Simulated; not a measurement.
Values are calculated unless marked as measured or tabulated.
Q: All-electron atom: Ra IV in [Hg] 6p4 6d1 (not the ground configuration). Code: a radial shooting solver on a logarithmic mesh with Libxc functionals. Model: scalar-relativistic Kohn-Sham, MS2 meta-GGA, spin-polarised, spherical densities, finite nucleus; open shells are filled with parallel spins first (spin-orbit coupling, left out, can overturn this in heavy ions); meta-GGA in the generalised Kohn-Sham scheme; Fermi nuclear charge, rms radius 5.7211 fm. Some entries of the table are withheld. Estimate them.

orbital,occ.,eigenvalue (eV),r(max) (bohr)
1s up,1,-104213.0,0.008779
1s down,1,-104212.9,0.008779
2s up,1,-19187.67,0.05162
2s down,1,-19187.64,0.05162
2p up,3,-16171.67,0.04364
2p down,3,-16171.61,0.04364
3s up,1,-4785.926,0.1458
3s down,1,-4785.871,0.1458
3p up,3,-3936.522,0.1475
3p down,3,-3936.459,0.1475
3d up,5,-3147.884,0.1205
3d down,5,-3147.816,0.1205
4s up,1,-1198.672,0.3259
4s down,1,-1198.596,0.3259
4p up,3,-920.1514,0.3461
4p down,3,-920.0803,0.3461
4d up,5,-621.8790,0.3501
4d down,5,-621.7856,0.3501
4f up,7,-300.4435,0.3082
4f down,7,-300.3228,0.3082
5s up,1,-270.4614,0.6891
5s down,1,-270.2935,0.6893
5p up,3,-187.8292,0.7651
5p down,3,-187.7110,0.7656
5d up,5,(1),0.8786
5d down,5,(2),0.8783
6s up,1,-61.2627,1.513
6s down,1,-59.1242,1.500
6p up,3,-41.9151,1.795
6p down,1,-39.4140,1.780
6d up,1,-21.9577,(3)
6d down,0,-19.9560,(4)

A: 
(1) 5d up eigenvalue (eV): -96.6777
(2) 5d down eigenvalue (eV): -96.3642
(3) 6d up r(max) (bohr): 2.422
(4) 6d down r(max) (bohr): 2.449

Cost: the run behind this needed 0.32 s (wall time) on one thread (processor not recorded).
